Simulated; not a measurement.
A nudged elastic band was laid between two geometries of B$_{2}$ClH$_{2}$O (6 atoms, charge 0, multiplicity 2).

The calculation used an electronic-structure code, UKS B3LYP-D4/def2-mTZVP.

```json
{
  "movable images": "5",
  "climbing image": "yes",
  "spring": "5.0 eV/Å²",
  "optimiser": "quadratic models (default)",
  "start path": "through a guess of the saddle point",
  "force threshold": "0.05 eV/Å",
  "iteration limit": "60",
  "end points": "relaxed"
}
```

Image 0:

```xyz
6
Properties=species:S:1:pos:R:3
O 0.191 0.828 -1.203
B 0.181 0.289 0.064
B -0.528 -1.095 0.429
Cl -1.224 -2.540 0.974
H 0.663 1.668 -1.246
H 0.717 0.850 0.981
```

Image 6:

```xyz
6
Properties=species:S:1:pos:R:3
O 0.521 1.208 -0.875
B 0.308 0.438 0.243
B -0.578 -0.890 0.403
Cl -1.163 -2.464 0.651
H 0.112 0.876 -1.684
H 0.799 0.833 1.262
```

Question: What changes between the two ends?

Answer: No bond is made or broken. The dihedral H5–O1–B2–H6 goes from 0 to -180°.

Question: What energy profile does the band end with?

Answer: The forces met the threshold. The highest image is number 3 of 0 to 6, 0.44 eV above the first end and 0.40 eV above the last; the last end lies 0.03 eV above the first. A vibrational analysis at the climbing image gives one clearly imaginary mode, 673i cm⁻¹: a first-order saddle point.

| image | path coordinate (Å) | energy (eV) | dihedral H5–O1–B2–H6 (°) |
| --- | --- | --- | --- |
| 0 | 0.00 | 0.00 | 0 |
| 1 | 0.34 | 0.06 | 19 |
| 2 | 0.69 | 0.28 | 53 |
| 3 | 1.03 | 0.44 | 93 |
| 4 | 1.35 | 0.29 | 131 |
| 5 | 1.67 | 0.07 | 165 |
| 6 | 1.99 | 0.03 | -180 |

Question: What is the geometry of the highest image?

Answer: 
```xyz
6
Properties=species:S:1:pos:R:3
O 0.047 1.191 -0.954
B 0.149 0.426 0.203
B -0.477 -1.033 0.405
Cl -1.135 -2.548 0.788
H 0.726 1.101 -1.630
H 0.691 0.862 1.188
```

Question: What are the harmonic wavenumbers there?

Answer: 673i, 102, 133, 422, 601, 638, 874, 1061, 1133, 1364, 2497, 3868 cm⁻¹.

The band took 7 iterations and roughly 70 core-seconds.

Run time: 35 s on 2 threads of AMD EPYC 9R45 96-Core Processor (Zen 5), with other jobs on the host, peak memory 0.24 GiB.
